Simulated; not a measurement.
All-electron atom: Lr35+ in [Xe] 4f14.

All-electron calculation, scalar-relativistic Kohn-Sham, PBE, spin-unpolarised, spherical densities, point nucleus. Program: a radial shooting solver on a logarithmic mesh with Libxc functionals.

Energy parts (eV):
| part | energy |
|---|---|
| total | -1006440.83 |
| kinetic | 1264997.39 |
| electron-nucleus | -2542982.38 |
| Hartree | 286122.51 |
| exchange-correlation | -14578.34 |

Orbitals (lengths in bohr, moments of r in powers of bohr; <r^-3> diverges for s and p1/2; r(max) is where P^2 peaks):
| orbital | occ. | eigenvalue (eV) | <r^-3> | <r^4> | r(max) | <1/r> |
|---|---|---|---|---|---|---|
| 1s | 2 | -155484.8 | - | 1.032e-07 | 0.006451 | 154.8 |
| 2s | 2 | -31333.80 | - | 0.00001329 | 0.04001 | 36.48 |
| 2p | 6 | -24960.61 | 78290 | 0.00001402 | 0.03566 | 27.99 |
| 3s | 2 | -9003.298 | - | 0.0004666 | 0.1144 | 13.24 |
| 3p | 6 | -7278.802 | 19950 | 0.0006210 | 0.1205 | 10.91 |
| 3d | 10 | -6063.846 | 1964 | 0.0004875 | 0.09907 | 9.970 |
| 4s | 2 | -3215.054 | - | 0.008707 | 0.2528 | 5.838 |
| 4p | 6 | -2649.781 | 5679 | 0.01285 | 0.2761 | 4.945 |
| 4d | 10 | -2183.164 | 525.7 | 0.01523 | 0.2776 | 4.472 |
| 4f | 14 | -1725.936 | 124.2 | 0.01389 | 0.2347 | 4.150 |
| 5s | 2 | -1500.595 | - | 0.1082 | 0.4976 | 2.897 |
| 5p | 6 | -1294.117 | 1869 | 0.1605 | 0.5501 | 2.526 |
| 5d | 0 | -1106.503 | 170.6 | 0.2172 | 0.5880 | 2.282 |
| 6s | 0 | -874.4777 | - | 0.8031 | 0.8656 | 1.717 |

The highest occupied level is 5p at -1294.1 eV. For comparison, the ionisation energy in NIST's Atomic Spectra Database is 1280 eV (theoretical). In exact Kohn-Sham theory the highest level is minus the ionisation energy, but local and semilocal functionals leave it too shallow, through self-interaction and a potential that decays too fast; potentials with the right tail come closer.

Beside tabulated values, note that scalar-relativistic runs lack spin-orbit coupling.

The run behind this needed 0.15 s of wall time on one thread (processor not recorded).
